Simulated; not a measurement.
`[I][GeH]([I])[I]`. The species carries charge 0 and has multiplicity 1. I: def2 effective core potential.

Cartesian coordinates in Å:
```
I -2.313 -0.714 0.359
Ge 0.036 0.114 0.137
I 1.631 -1.808 0.244
I 0.310 1.330 -2.031
H 0.336 1.077 1.291
```

Question: List the harmonic frequencies (cm⁻¹, unscaled) at PBE0-D4/def2-TZVP. (Estimate.)

Answer: The calculation gave: 65, 65, 96, 211, 272, 272, 659, 659, 2163.

Question: Is this a minimum?

Answer: Yes, all 9 modes are real.

Question: Give the ideal-gas thermochemistry at 298.15 K and 1 bar (rigid rotor, harmonic oscillator; point group C3v, symmetry number 3).

Answer: Zero-point energy 26.7 kJ/mol; H(298) − E = 47.3 kJ/mol; entropy 390.4 J/(mol·K), of which translation 185.2, rotation 129.5, vibration 75.6; G(298) − E = -69.1 kJ/mol. Modes under 100 cm⁻¹ are hindered rotations or soft bends, so the harmonic entropy is rough.

Wall-clock times of runs on this molecule (5 atoms): PBE0-D4/def2-TZVP relaxation, 39 s; PBE0-D4/def2-TZVP vibrational analysis, 2.6 min. They ran on 4 threads of Arm Neoverse V2. The hosts were shared with other jobs. The program was a development build.
